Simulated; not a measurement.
Molecule: CH3Br2Ge, net charge 0, doublet state. It need not be the lowest isomer of its formula. 
Coordinates optimised at B3LYP-D3(BJ)/def2-TZVP:
```
C
H 1 1.0880
H 1 1.0880 2 110.90
H 1 1.0895 2 110.48 3 122.84
Ge 1 1.9871 2 108.91 4 117.32
Br 5 2.3512 1 107.27 2 -177.64
Br 5 2.3512 1 107.27 2 -61.29
```
Charge 0, spin multiplicity 2.

Basis-set convergence of Hartree-Fock and MP2 correlation energies (hartree) with the program. Valence correlation only, unless marked. UHF or UKS for open shells. Spin-orbit coupling is left out. The frozen core is the preceding noble-gas configuration, with the filled d and f shells of earlier blocks. No relativistic terms.

```json
[
 {"basis": "cc-pVDZ", "functions": "110", "E(HF)": "-7259.80192", "E(corr, MP2)": "-0.44454"},
 {"basis": "cc-pVTZ", "functions": "201", "E(HF)": "-7260.04462", "E(corr, MP2)": "-0.58653"},
 {"basis": "cc-pVQZ", "functions": "349", "E(HF)": "-7260.05631", "E(corr, MP2)": "-0.64144"}
]
```

Extrapolating the two largest sets (X = 3 and 4) as X^-3: E(corr) = (64·(-0.64144) - 27·(-0.58653))/37 = -0.6815 Eh, an estimate of the basis-set limit. The largest set recovers 94.1 % of it, the smallest 65.2 %.
